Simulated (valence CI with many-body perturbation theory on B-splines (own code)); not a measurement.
**Md80+: key properties**

Computed by relativistic CI+MBPT: three valence electrons over a frozen Dirac-Fock core [Ar], a basis of 7 s, 7 p, 8 d, 6 f, 4 g, 1 h functions for each j, with the one-electron correlation potential Σ1 (screened to all orders), the two-electron term Σ2, the three-electron term Σ3, Breit, model QED; selected single and double excitations, second order for the rest, scaled by the run's own slope (own B-spline code, finite nucleus).

No measured spectrum was set against this ion. As an estimate, large intervals hold to a few tenths of a per cent, small ones and those within an open d or f shell to about a per cent. The list stops below the first excitations out of the core. Only levels of the ground parity were solved; by the run's estimate the other parity begins above the list, which can be wrong where configurations are misplaced.

Levels are named by their leading jj configuration (3d3/2^4 stands for four electrons in 3d with j = 3/2), which in mixed levels can hold well under half, so a name can repeat and another be missing.

Rates and lifetimes use the calculated energies. Strong lines usually hold to 10 to 20 %, long lifetimes can be off by a factor of two.

What is the ground level?

(3d3/2^3) J=3/2, composition 44 % 3d3 2D + 37 % 3d3 4F + 13 % 3d3 2P, g = 0.752.

What is the ionisation energy?

11133 eV; NIST lists 11130 ± 150 eV (theoretical).

How well does LS coupling describe the low levels?

Among the lowest 6 levels the leading LS term, summed over configurations, holds 52 % on average. For single configurations the figures are 52 % in LS and 100 % in jj coupling. Terms mix most in the J = 3/2 level at 2526200 cm⁻¹, where the leading one holds 38 %.

The run behind this took 25 s of wall time on one thread of Arm Neoverse N1. The host was shared with other jobs.
